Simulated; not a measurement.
Values are calculated unless marked as measured or tabulated.
Species: Li2+. Configuration: 1s0.5 2p0.5 (fractional occupations, a model configuration). Level of theory: Dirac Kohn-Sham, LDA (Slater exchange, Perdew-Wang correlation), spin-unpolarised, spherical densities, point nucleus; open shells fill j = l - 1/2 first (a radial shooting solver on a logarithmic mesh with Libxc functionals).

Radial electron density D(r) = 4 pi r^2 rho(r):

```
   r/bohr * D(r) (the largest magnitude, 0.822, reaches the edge; | marks zero)
   0.0475 |     *
  0.05755 |        *
  0.06973 |           *
  0.08449 |               *
   0.1016 |                   *
   0.1231 |                         *
   0.1491 |                                *
   0.1792 |                                       *
   0.2172 |                                              *
   0.2631 |                                                   *
   0.3188 |                                                      *
   0.3832 |                                                      *
   0.4643 |                                                  *
   0.5626 |                                          *
   0.6763 |                                  *
   0.8195 |                           *
   0.9929 |                      *
    1.203 |                   *
    1.446 |                  *
    1.752 |                *
    2.123 |            *
    2.552 |        *
    3.092 |   *
    3.747 | *
     4.54 *
    5.457 *
    6.612 *
```

D(r) has 1 maximum, at r = 0.343 bohr.

Timing: the calculation behind this needed 0.03 s of wall time on one thread (processor not recorded).
